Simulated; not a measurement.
Stepwise reaction of `O[SiH](F)C[SiH3]` with water, as a gas-phase model of exchange steps in deposition or etching. ΔE in kJ/mol.

Computed with an electronic-structure code on PBE0-D4/def2-TZVP structures; ΔE is electronic, products minus reactants. CBS: MP2 limit from def2 TZ/QZ plus the TZ coupled-cluster correction, frozen cores. This one scheme is used for every species. DFT in def2-TZVPP. B3LYP here is the variant with VWN-RPA as its local correlation; programs differ in this. Each species was taken in one conformer, which may not be the lowest.

```
step                                                reaction  PBE-D4  B3LYP-D4  ωB97M-V  CCSD(T)/CBS
   1     `O[SiH](F)C[SiH3]` + H₂O → `O[SiH2]C[SiH](O)F` + H₂   -85.0     -91.9    -92.0        -88.1
   2  `O[SiH2]C[SiH](O)F` + H₂O → `O[SiH](O)C[SiH](O)F` + H₂  -100.9    -105.8   -108.2       -102.8
```

By hand: ΔE of the 2 steps together at CCSD(T)/CBS.

(-88.1) + (-102.8) = -190.9 kJ/mol, or -95.4 kJ/mol a step.

In ΔE each step is lower than the one before. All are downhill at CCSD(T)/CBS. PBE-D4 differs from CCSD(T)/CBS by 1.9 to 3.1 kJ/mol a step. Isolated molecules leave out the surface, adducts and barriers. Largest T1 diagnostic: 0.012.

Wall-clock times of runs on species here: PBE0-D4/def2-TZVP relaxation (5 runs), 0.15 to 72 s each. They ran on 2 to 4 threads of AMD EPYC 7R13 or Arm Neoverse V1 (where recorded), plus one NVIDIA H100 GPU for 2 of the runs. Some shared hosts and GPUs; development build.
